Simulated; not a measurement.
Program: an electronic-structure code.

input.yaml

```yaml
accuracy: low
crystal:
  lattice:
    - [7.851424, 0.0, 0.0]
    - [0.0, 7.851424, 0.0]
    - [0.0, 0.0, 7.851424]
  atoms:
    - { symbol: Cl, position: [0.2012058, 0.1955872, 0.5298481] }
    - { symbol: H, position: [0.2758471, 0.29534899, 0.63977147] }
    - { symbol: Cl, position: [0.71441461, 0.27715088, 0.25596986] }
    - { symbol: H, position: [0.70798948, 0.44338309, 0.24952544] }
    - { symbol: Cl, position: [0.98221648, 0.6377042, 0.07461124] }
    - { symbol: H, position: [1.01939815, 0.72241289, 0.21394323] }
    - { symbol: Cl, position: [0.13528079, 0.06879944, 0.11122247] }
    - { symbol: H, position: [0.01518547, 0.13001815, 0.00954779] }
    - { symbol: C, position: [0.45577975, 0.87039688, 0.27503332] }
    - { symbol: C, position: [0.51382437, 0.82405776, 0.13714679] }
    - { symbol: H, position: [0.58449933, 0.81287541, 0.0271364] }
    - { symbol: H, position: [0.373743, 0.8719173, 0.38438041] }
    - { symbol: C, position: [1.00184536, 0.78850815, 0.60011263] }
    - { symbol: C, position: [0.8957128, 0.8649267, 0.51521072] }
    - { symbol: H, position: [0.7963937, 0.91831122, 0.44201247] }
    - { symbol: H, position: [1.10928033, 0.70723838, 0.64188405] }
    - { symbol: C, position: [0.75688351, 0.16678427, 0.84106292] }
    - { symbol: C, position: [0.81525216, 0.22960938, 0.71538639] }
    - { symbol: H, position: [0.85222783, 0.26885858, 0.58667216] }
    - { symbol: H, position: [0.69628714, 0.11447063, 0.9539816] }
    - { symbol: C, position: [0.50322938, 0.55089751, 0.70217015] }
    - { symbol: C, position: [0.40207141, 0.54119238, 0.81699348] }
    - { symbol: H, position: [0.28443771, 0.54743805, 0.89463684] }
    - { symbol: H, position: [0.62042957, 0.55231447, 0.62090982] }
basis:
  ecutwfc: 420.0
kpoints:
  mp_grid: { grid: [1, 1, 1] }
hamiltonian:
  xc: pbe
  dispersion: d3bj
scf:
  occupations: { method: fermi_dirac, width: 0.05 }
  lower_state_search: "off"
  max_iter: 98
md:
  timestep: 0.75
  n_steps: 25
  ensemble: npt_langevin
  temperature: 350.0
  initial_velocities: maxwell_boltzmann
  seed: 120276
  friction: 0.02
  pressure: 1.0
  fix_cell: []
  masses: [{ species: Cl, mass: 0.0 }]
```

Command:

```bash
$ dft run input.yaml --threads 1 --pin off --max-ram 3072MiB --backend cpu --events-out ev --progress --plain --runs-dir out
```

Task: What does the program answer?

Result: The program refused the input.

```
Error: invalid value for `md.masses[].mass`: must be finite and > 0; got 0 u
```

Run time: the PBE-D3(BJ) dynamics run behind this (24 atoms in its input) lasted 0.02 s of wall time on one thread of Intel Xeon Platinum 8488C (Sapphire Rapids). The host was shared, and the program was a development build.
